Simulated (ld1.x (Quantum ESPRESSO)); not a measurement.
# Scattering properties, TM potential for cobalt

cobalt, norm-conserving Troullier–Martins (Kleinman–Bylander form), made with ld1.x (Quantum ESPRESSO) 7.5 (PW91, scalar-relativistic). Core [Ne], reference 3s2 3p6 3d7 4s2 4p0. Waves: 3p (bound): rc 0.90 bohr; 3d (bound): rc 1.05 bohr; 3s (bound): rc 1.15 bohr. Local part: the s channel. Core correction: none.

Occupied shells without a wave of their own: 4s. They enter only through the test configuration that unscreens the potential.

The phase is arctan(r·u′/u) with u = r·R(r), unwrapped; energies in Ry, scanned from -10 to 5 Ry. A pole is an energy at which the radial function vanishes at the test radius. The pseudo phase is shifted by a multiple of π to meet the all-electron one at the reference energy, and phase errors are pseudo minus all-electron; the curves can meet again beyond the range given. Levels narrower than the energy grid can be missing from the lists of poles.

For each channel, where are the poles, and over which energies does the pseudopotential scatter like the atom?

```tsv
channel	radius (bohr)	reference energy (Ry)	poles, all-electron	poles, pseudo	unbroken range about the reference energy with phases within 0.05 rad	phase error 1 Ry above the reference energy (rad)
s	1.25	-7.53	-5.79	-5.84	below -0.1	-0.002
p	1.25	-4.83	-2.79	-2.84	below 3.4	-0.002
d	1.25	-0.61	1.77	1.71	the whole range	-0.003
```

The potential misses its own reference levels by up to 0.5 eV.

Phases in the d channel:

```csv
E (Ry),all-electron,pseudo
-10.00,1.310,1.308
-9.76,1.306,1.304
-9.52,1.302,1.300
-9.28,1.298,1.296
-9.04,1.294,1.292
-8.80,1.290,1.288
-8.56,1.285,1.283
-8.32,1.280,1.278
-8.08,1.275,1.273
-7.84,1.270,1.267
-7.60,1.264,1.262
-7.36,1.258,1.255
-7.12,1.252,1.249
-6.88,1.244,1.242
-6.64,1.237,1.234
-6.40,1.229,1.226
-6.16,1.220,1.217
-5.92,1.211,1.208
-5.68,1.201,1.197
-5.44,1.190,1.186
-5.20,1.177,1.174
-4.96,1.164,1.160
-4.72,1.149,1.145
-4.48,1.132,1.127
-4.24,1.113,1.108
-4.00,1.091,1.086
-3.76,1.065,1.060
-3.52,1.036,1.030
-3.28,1.001,0.995
-3.04,0.959,0.953
-2.80,0.908,0.901
-2.56,0.844,0.837
-2.32,0.762,0.755
-2.08,0.656,0.649
-1.84,0.515,0.508
-1.60,0.327,0.321
-1.36,0.085,0.081
-1.12,-0.200,-0.203
-0.88,-0.491,-0.492
-0.64,-0.746,-0.746
-0.40,-0.946,-0.946
-0.16,-1.098,-1.099
0.08,-1.212,-1.214
0.32,-1.300,-1.302
0.56,-1.369,-1.372
0.80,-1.424,-1.428
1.04,-1.470,-1.475
1.28,-1.508,-1.514
1.52,-1.541,-1.548
1.76,-1.570,-1.577
2.00,-1.596,-1.603
2.24,-1.619,-1.627
2.48,-1.639,-1.648
2.72,-1.659,-1.668
2.96,-1.677,-1.687
3.20,-1.694,-1.705
3.44,-1.710,-1.722
3.68,-1.726,-1.739
3.92,-1.741,-1.755
4.16,-1.756,-1.771
4.40,-1.771,-1.788
4.64,-1.786,-1.804
4.88,-1.800,-1.820
```

Cost: the calculation behind this took 4.3 s of wall time on one thread (processor not recorded).
